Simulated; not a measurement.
Species: the thorium ion Th88+. Configuration: [He].

All-electron calculation, scalar-relativistic Kohn-Sham, PBEsol, spin-unpolarised, spherical densities, point nucleus. Program: a radial shooting solver on a logarithmic mesh with Libxc functionals.

Energy parts (Ry):
total: -18327.8088
kinetic: 24266.8970
electron-nucleus: -42737.4683
Hartree: 273.6241
exchange-correlation: -130.8617

Orbitals (lengths in bohr, moments of r in powers of bohr; <r^-3> diverges for s and p1/2):
orbital	occ.	eigenvalue (Ry)	<r^-3>	<r^4>	<r^2>
1s	2	-9045.739	-	2.139e-07	0.0002751
2s	0	-2305.361	-	0.00002500	0.003817
2p	0	-2074.833	49030	0.00002067	0.003263

The highest occupied level is 1s at -123074 eV. For comparison, the ionisation energy in NIST's Atomic Spectra Database is 123091 eV (theoretical). In exact Kohn-Sham theory the highest level is minus the ionisation energy, but local and semilocal functionals leave it too shallow, through self-interaction and a potential that decays too fast; potentials with the right tail come closer. The density falls to 0.001 e/bohr^3 at r = 0.11 bohr.

Beside tabulated values, note that scalar-relativistic runs lack spin-orbit coupling.

Run time: the run behind this needed 0.03 s on one thread (processor not recorded).
